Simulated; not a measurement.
Problem. Predict a relaxed structure of SiEt2H2 (C₄H₁₂Si), charge 0, singlet, at r2SCAN-D4/def2-SVP.

Solution. 
```xyz
17

C     0.767   -0.034   -1.482
C     1.927    0.841   -1.965
C    -1.256   -0.770    0.785
C    -1.760   -0.539    2.212
Si    0.211    0.313    0.290
H    -0.109    0.091   -2.145
H     1.039   -1.104   -1.550
H     2.220    0.599   -2.999
H     1.663    1.911   -1.940
H     2.821    0.714   -1.333
H    -0.961   -1.827    0.647
H    -2.069   -0.593    0.057
H    -2.617   -1.190    2.454
H    -0.974   -0.742    2.957
H    -2.088    0.503    2.361
H    -0.169    1.758    0.421
H     1.354    0.070    1.231
```
 This is one stationary point.

Another isomer (singlet) lies 1.12 eV lower at PBE0-D4/def2-TZVP; other spin states weren't run for this one.

Cost: the r2SCAN-D4/def2-SVP relaxation behind this (17 atoms in its input) took 8.5 s of wall time on 4 threads of Arm Neoverse V2. The host was shared, so the time is rough. The program was a development build.
